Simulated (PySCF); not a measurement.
Al(H)2(nPr) (C3H9Al), SMILES [AlH2][CH2]CC. Heavy atoms are numbered as in [AlH2:1][CH2:4][CH2:5][CH3:6]. Hydrogens are named by the atom that carries them.

Geometry optimised at B3LYP-D3(BJ)/def2-SVP. The structure was generated by enumeration; whether it is a known compound was not checked. The values are those of a single conformer.

Method: r2SCAN/def2-TZVP in PySCF.

ESP charges are fitted to the potential on shells at 1.4 to 2.0 van der Waals radii. Atomic charges (e), one atom of each kind:

```json
[
 {"atom": "Al1 (AlH2)", "IAO": "0.78", "meta-Löwdin": "0.58", "Mulliken": "0.45", "ESP fit": "0.83"},
 {"atom": "H on Al1", "IAO": "-0.22", "meta-Löwdin": "-0.16", "Mulliken": "-0.12", "ESP fit": "-0.31"},
 {"atom": "C4 (CH2)", "IAO": "-0.64", "meta-Löwdin": "-0.51", "Mulliken": "-0.46", "ESP fit": "___"},
 {"atom": "C5 (CH2)", "IAO": "-0.23", "meta-Löwdin": "-0.17", "Mulliken": "-0.11", "ESP fit": "0.54"},
 {"atom": "C6 (CH3)", "IAO": "-0.42", "meta-Löwdin": "-0.34", "Mulliken": "-0.31", "ESP fit": "___"},
 {"atom": "H on C4", "IAO": "0.14", "meta-Löwdin": "0.11", "Mulliken": "0.11", "ESP fit": "0.04"},
 {"atom": "H on C5", "IAO": "0.13", "meta-Löwdin": "0.10", "Mulliken": "0.08", "ESP fit": "___"},
 {"atom": "H on C6", "IAO": "0.14", "meta-Löwdin": "0.11", "Mulliken": "0.10", "ESP fit": "___"}
]
```

Task: Some entries are withheld; supply them. (The exact figures need the calculation; the answer reports its results.)

Result: 
- C4 (CH2), ESP fit: -0.42
- C6 (CH3), ESP fit: -0.43
- H on C5, ESP fit: -0.11
- H on C6, ESP fit: 0.09
